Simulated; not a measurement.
Molecular dynamics of Si$_{21}$H$_{8}$F$_{4}$

Input file:

```yaml
accuracy: low
crystal:
  lattice:
    - [7.67918, 0.0, 0.0]
    - [0.0, 7.67918, 0.0]
    - [0.0, 0.0, 19.2555]
  atoms:
    - { symbol: H, position: [0.409392, 0.0, 0.0519332] }
    - { symbol: H, position: [0.090608, 0.0, 0.0519332] }
    - { symbol: H, position: [0.909392, 0.0, 0.0519332] }
    - { symbol: H, position: [0.590608, 0.0, 0.0519332] }
    - { symbol: H, position: [0.409392, 0.5, 0.0519332] }
    - { symbol: H, position: [0.090608, 0.5, 0.0519332] }
    - { symbol: H, position: [0.909392, 0.5, 0.0519332] }
    - { symbol: H, position: [0.590608, 0.5, 0.0519332] }
    - { symbol: Si, position: [0.25, 0.0, 0.0968814] }
    - { symbol: Si, position: [0.75, 0.0, 0.0968814] }
    - { symbol: Si, position: [0.25, 0.5, 0.0968814] }
    - { symbol: Si, position: [0.75, 0.5, 0.0968814] }
    - { symbol: Si, position: [0.25009138, 0.25194648, 0.16550844] }
    - { symbol: Si, position: [0.74979868, 0.24981906, 0.15973213] }
    - { symbol: Si, position: [0.2500695, 0.74798799, 0.16315283] }
    - { symbol: Si, position: [0.74964233, 0.75072205, 0.16668996] }
    - { symbol: Si, position: [-0.00765363, 0.23604771, 0.22342903] }
    - { symbol: Si, position: [0.50790107, 0.23539563, 0.22382912] }
    - { symbol: Si, position: [0.00264905, 0.74453129, 0.23235001] }
    - { symbol: Si, position: [0.49702281, 0.74441054, 0.23266525] }
    - { symbol: Si, position: [0.02345404, -0.00624162, 0.29791676] }
    - { symbol: Si, position: [0.47436544, -0.00676587, 0.29862323] }
    - { symbol: Si, position: [0.00789048, 0.49153191, 0.29714131] }
    - { symbol: Si, position: [0.49225037, 0.49149149, 0.29744146] }
    - { symbol: Si, position: [0.24809107, 0.08094503, 0.37310796] }
    - { symbol: Si, position: [0.7488853, 0.0703225, 0.30892892] }
    - { symbol: Si, position: [0.25006433, 0.32680483, 0.30288831] }
    - { symbol: Si, position: [0.75006688, 0.36814023, 0.30887319] }
    - { symbol: Si, position: [0.86292679, 0.2369633, 0.50992245] }
    - { symbol: F, position: [1.05697146, 0.29410784, 0.51463654] }
    - { symbol: F, position: [0.75792872, 0.37307845, 0.46646261] }
    - { symbol: F, position: [0.84889217, 0.05442446, 0.47488205] }
    - { symbol: F, position: [0.78387532, 0.22766863, 0.5843082] }
basis:
  ecutwfc: 420.0
kpoints:
  mp_grid: { grid: [1, 1, 1] }
hamiltonian:
  xc: lda
  pseudopotentials: { kind: paw, paw: { folder: soft_1 } }
scf:
  occupations: { method: fermi_dirac, width: 0.05 }
  lower_state_search: "off"
md:
  timestep: 0.75
  n_steps: 220
  ensemble: nvt_nose_hoover
  temperature: 500.0
  initial_velocities: maxwell_boltzmann
  seed: 458615
  nose_hoover: { tau: 50.0, chain_length: 3 }
  constraints: [{ sites: [0, 1, 2, 3, 4, 5, 6, 7, 8, 9, 10, 11] }]
```

Launched with:

```bash
$ dft run input.yaml --threads 1 --pin off --max-ram 3072MiB --backend cpu --events-out ev --progress --plain --runs-dir out
```

It starts from a relaxed structure.

Output, in part (step lines):

```
md step     0: t =     0.00 fs  T =   500.0 K  F+E_penalty+E_count = -16072.09243534 eV  E_kin = 1.357230 eV  conserved = -16070.73520536 eV  (12 SCF iters)
md step     1: t =     0.75 fs  T =   497.6 K  F+E_penalty+E_count = -16072.08586967 eV  E_kin = 1.350672 eV  conserved = -16070.73519843 eV  (7 SCF iters)
md step     2: t =     1.50 fs  T =   490.2 K  F+E_penalty+E_count = -16072.06579058 eV  E_kin = 1.330647 eV  conserved = -16070.73514822 eV  (7 SCF iters)
md step     3: t =     2.25 fs  T =   478.2 K  F+E_penalty+E_count = -16072.03305945 eV  E_kin = 1.298024 eV  conserved = -16070.73505604 eV  (7 SCF iters)
md step     4: t =     3.00 fs  T =   462.1 K  F+E_penalty+E_count = -16071.98920651 eV  E_kin = 1.254343 eV  conserved = -16070.73492574 eV  (7 SCF iters)
md step     5: t =     3.75 fs  T =   442.7 K  F+E_penalty+E_count = -16071.93636004 eV  E_kin = 1.201739 eV  conserved = -16070.73476485 eV  (3 SCF iters)
md step     6: t =     4.50 fs  T =   421.0 K  F+E_penalty+E_count = -16071.87712281 eV  E_kin = 1.142821 eV  conserved = -16070.73458474 eV  (2 SCF iters)
md step     7: t =     5.25 fs  T =   398.0 K  F+E_penalty+E_count = -16071.81439353 eV  E_kin = 1.080488 eV  conserved = -16070.73439932 eV  (3 SCF iters)
[... lines left out ...]
```

The steps, from the saved trajectory:

```
time (fs)  T (K)  potential energy less start (eV)  conserved less start (meV/atom)
        0    500                             0.000                             0.00
     5.25    398                             0.278                             0.02
     10.5    276                             0.614                             0.04
    15.75    240                             0.721                             0.02
       21    195                             0.860                             0.03
    26.25    214                             0.830                             0.04
     31.5    329                             0.555                             0.02
    36.75    358                             0.538                             0.02
       42    300                             0.751                             0.04
    47.25    327                             0.729                             0.02
     52.5    311                             0.826                             0.03
    57.75    254                             1.023                             0.05
       63    298                             0.940                             0.03
    68.25    311                             0.942                             0.03
     73.5    260                             1.116                             0.05
    78.75    304                             1.026                             0.04
       84    398                             0.811                             0.02
    89.25    372                             0.927                             0.04
     94.5    352                             1.019                             0.05
    99.75    401                             0.930                             0.03
      105    364                             1.074                             0.04
   110.25    336                             1.194                             0.05
    115.5    414                             1.028                             0.04
   120.75    465                             0.948                             0.03
      126    431                             1.096                             0.05
   131.25    481                             1.015                             0.05
    136.5    586                             0.788                             0.02
   141.75    543                             0.962                             0.06
      147    557                             0.971                             0.04
   152.25    548                             1.036                             0.03
    157.5    423                             1.408                             0.05
   162.75    350                             1.634                             0.07
```

The run went to its last step. The conserved energy stayed within 0.072 meV per atom of its start (net change 0.064 meV per atom), so the integration is sound. The mean temperature of the second half is 12 % below the set value. A run of 0.17 ps of so small a system gives no equilibrium averages. Limits of this set-up: coarse k mesh, slab without dipole correction, no dispersion correction for a molecule that may bind weakly, PAW files made for another functional, low accuracy level.

Mean squared displacements from the first frame to the last: H 0.00 Å², Si 0.03 Å², F 0.89 Å².

Last frame:

```xyz
33
Lattice="7.6792 0.0000 0.0000 0.0000 7.6792 0.0000 0.0000 0.0000 19.2555" Properties=species:S:1:pos:R:3
H 3.144 0.000 1.000
H 0.696 0.000 1.000
H 6.983 0.000 1.000
H 4.535 0.000 1.000
H 3.144 3.840 1.000
H 0.696 3.840 1.000
H 6.983 3.840 1.000
H 4.535 3.840 1.000
Si 1.920 0.000 1.865
Si 5.759 0.000 1.865
Si 1.920 3.840 1.865
Si 5.759 3.840 1.865
Si 1.883 1.904 3.152
Si 5.656 1.994 3.145
Si 2.091 5.715 3.061
Si 5.777 5.705 3.211
Si -0.084 1.640 4.395
Si 3.833 1.903 4.374
Si 0.084 5.534 4.337
Si 3.831 5.702 4.492
Si 0.219 -0.177 5.604
Si 3.712 -0.019 5.810
Si -0.049 3.596 5.618
Si 3.637 3.828 5.995
Si 1.905 0.521 7.169
Si 5.836 0.503 5.921
Si 1.835 2.327 5.875
Si 5.679 2.683 6.035
Si 6.786 1.700 10.078
F 8.235 1.259 10.081
F 6.675 3.061 9.355
F 5.578 0.689 9.441
F 6.610 2.107 11.573
```

The run took 12 min on 1 thread of Arm Neoverse V1 (shared host), peak memory 0.69 GiB.
